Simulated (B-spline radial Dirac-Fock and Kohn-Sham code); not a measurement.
Level of theory: relaxed Dirac-Fock hole states (ΔSCF) with Breit and QED corrections and a finite nucleus; an atomic code on a B-spline grid. Free atoms and ions in their tabulated ground configurations, energies from the vacuum level.

Question: Order these levels by binding energy, lowest first.
A. S 3p
B. La 5d
C. Mt 7s
D. Th 6d
E. Sn 5p
F. U⁺ 7s

Answer: D (5.18 eV), B (5.61 eV), E (6.37 eV), C (9.82 eV), A (10.68 eV), F (11.20 eV).

Values without a named source are computed, but for edge energies of neutral atoms, which are taken from tables.
